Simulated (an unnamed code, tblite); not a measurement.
Forces on GaH2(OEt) (C₂H₇GaO) at its r2SCAN-D4/def2-SVP geometry. The state is a singlet with charge 0.

The xTB rows come from tblite.

GFN1-xTB (tblite), largest force 0.61 eV/Å:

```xyz
11
positions Å, forces eV/Å
Ga   -2.191    0.399   -0.321   -0.455    0.241   -0.089
H    -3.365    0.844    0.588    0.298   -0.123   -0.208
H    -2.034    0.418   -1.875   -0.068    0.004    0.379
O    -0.803   -0.252    0.593   -0.109    0.129   -0.237
C     0.407   -0.692    0.017    0.116   -0.559    0.055
C     1.541    0.261    0.350    0.469    0.372    0.130
H     0.637   -1.698    0.420    0.085    0.146   -0.029
H     0.322   -0.803   -1.085    0.080    0.076    0.115
H     2.501   -0.115   -0.040   -0.341    0.059    0.105
H     1.357    1.256   -0.088   -0.016   -0.282    0.102
H     1.630    0.382    1.441   -0.059   -0.063   -0.324
```

GFN2-xTB (tblite), largest force 0.67 eV/Å:

```
Ga 0.367 -0.143 0.400
H 0.082 -0.025 -0.136
H -0.125 0.045 0.017
O -0.498 0.167 -0.422
C 0.269 -0.444 -0.004
C 0.526 0.368 0.127
H -0.079 0.245 -0.016
H -0.027 0.119 0.184
H -0.421 0.090 0.137
H -0.022 -0.353 0.140
H -0.072 -0.068 -0.427
```

PBE0-D4/def2-TZVP (unnamed code), largest force 0.32 eV/Å:

```
Ga 0.143 -0.070 0.045
H -0.061 0.026 0.017
H -0.008 0.007 -0.046
O 0.159 -0.066 -0.088
C -0.014 -0.128 -0.104
C 0.079 0.115 0.051
H -0.082 0.289 -0.102
H 0.009 0.052 0.319
H -0.256 0.085 0.095
H 0.053 -0.269 0.109
H -0.020 -0.040 -0.295
```

Wall-clock with 11 atoms in the input: PBE0-D4/def2-TZVP single point in the unnamed code, 11 s on 4 threads, on Intel Xeon at 2.5 GHz. Time covers all that its run computed. The hosts were shared with other jobs. The unnamed code was a development build.
